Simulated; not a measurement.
All-electron atom: Pt I in [Kr] 4d10 4f14 5s2 5p5.75 5d9.25 6s1 (fractional occupations, a model configuration).

Method: Dirac Kohn-Sham, BLYP, spin-unpolarised, spherical densities, finite nucleus; open shells fill j = l - 1/2 first; Fermi nuclear charge, rms radius 5.427 fm; computed with a radial shooting solver on a logarithmic mesh with Libxc functionals.

Energy parts (eV):
part                       energy
total                  -501872.85
kinetic                 573868.23
electron-nucleus      -1261546.39
Hartree                 195550.40
exchange-correlation     -9745.09

Orbitals (lengths in bohr, moments of r in powers of bohr):
| orbital | occ. | eigenvalue (eV) | <r> | <1/r> | <r^4> | small-component weight |
|---|---|---|---|---|---|---|
| 1s1/2 | 2 | -78280.46 | 0.01715 | 93.90 | 4.523e-07 | 8.75e-02 |
| 2s1/2 | 2 | -13742.60 | 0.07170 | 23.03 | 0.00006621 | 2.00e-02 |
| 2p1/2 | 2 | -13176.03 | 0.05906 | 23.00 | 0.00003943 | 2.01e-02 |
| 2p3/2 | 4 | -11446.65 | 0.06749 | 18.86 | 0.00006032 | 1.79e-02 |
| 3s1/2 | 2 | -3227.891 | 0.1866 | 8.456 | 0.002416 | 6.66e-03 |
| 3p1/2 | 2 | -2972.571 | 0.1768 | 8.373 | 0.002110 | 6.61e-03 |
| 3p3/2 | 4 | -2592.445 | 0.1923 | 7.295 | 0.002887 | 5.98e-03 |
| 3d3/2 | 4 | -2165.598 | 0.1676 | 7.193 | 0.001924 | 5.87e-03 |
| 3d5/2 | 6 | -2083.653 | 0.1723 | 6.945 | 0.002115 | 5.69e-03 |
| 4s1/2 | 2 | -693.6456 | 0.4150 | 3.573 | 0.05483 | 2.24e-03 |
| 4p1/2 | 2 | -585.1648 | 0.4179 | 3.464 | 0.05879 | 2.15e-03 |
| 4p3/2 | 4 | -494.5946 | 0.4518 | 3.090 | 0.07995 | 1.91e-03 |
| 4d3/2 | 4 | -316.5267 | 0.4617 | 2.885 | 0.09705 | 1.71e-03 |
| 4d5/2 | 6 | -299.6844 | 0.4730 | 2.798 | 0.1066 | 1.65e-03 |
| 5s1/2 | 2 | -101.8383 | 0.9524 | 1.436 | 1.515 | 5.53e-04 |
| 4f5/2 | 6 | -72.2077 | 0.5124 | 2.408 | 0.2151 | 1.27e-03 |
| 4f7/2 | 8 | -68.7518 | 0.5198 | 2.373 | 0.2285 | 1.24e-03 |
| 5p1/2 | 2 | -67.1637 | 1.033 | 1.307 | 2.218 | 4.70e-04 |
| 5p3/2 | 3.75 | -52.1399 | 1.134 | 1.169 | 3.264 | 3.96e-04 |
| 5d3/2 | 4 | -7.0077 | 1.644 | 0.8139 | 22.71 | 1.99e-04 |
| 6s1/2 | 1 | -5.6737 | 2.939 | 0.4346 | 169.5 | 5.59e-05 |
| 5d5/2 | 5.25 | -5.6653 | 1.735 | 0.7733 | 29.85 | 1.81e-04 |

The highest occupied level is 5d5/2 at -5.665 eV. The electron density at the nucleus is 1.975e+06 e/bohr^3.

Timing: the calculation behind this needed 0.17 s on one thread (processor not recorded).
